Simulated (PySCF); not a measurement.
# `[SiH3][SiH2]C=S`, CH$_{6}$SSi$_{2}$

Geometry:
```tsv
atom	x (Å)	y (Å)	z (Å)
Si1	-1.598	-0.367	-0.220
Si2	0.340	0.877	0.078
C3	1.784	-0.336	0.097
S4	2.360	-1.029	1.447
H5	-2.750	0.533	-0.312
H6	-1.556	-1.154	-1.455
H7	-1.842	-1.299	0.882
H8	0.405	1.631	1.331
H9	0.639	1.802	-1.023
H10	2.226	-0.654	-0.845
```

Method: quadratic response B3LYP/def2-SVPD first hyperpolarisability, Taylor convention, gas phase in PySCF. Geometry: GFN2-xTB.

Task: Give the tensor of the second harmonic β(−2ω;ω,ω) at 1907 nm in the axes of these coordinates.

Result: In au, Taylor convention; rows are the first index (the induced dipole):
```tsv
	xx	yy	zz	xy	xz	yz
x	-223.6	-44.2	+0.3	+135.2	-73.9	+18.4
y	+134.9	+10.2	-25.2	-39.9	+20.3	+3.3
z	-75.8	+1.8	-30.5	+20.7	+0.5	-25.4
```
Norm of βᵢ = ⅓ Σⱼ (βᵢⱼⱼ + βⱼᵢⱼ + βⱼⱼᵢ): 307.9 au, hyper-Rayleigh value 140.9 au.

Run time: the PySCF run behind this (10 atoms in its input) took 5.8 s on one thread of AMD EPYC 9R45, with a peak memory of 0.55 GiB. The host was shared with other jobs, which can slow a run.
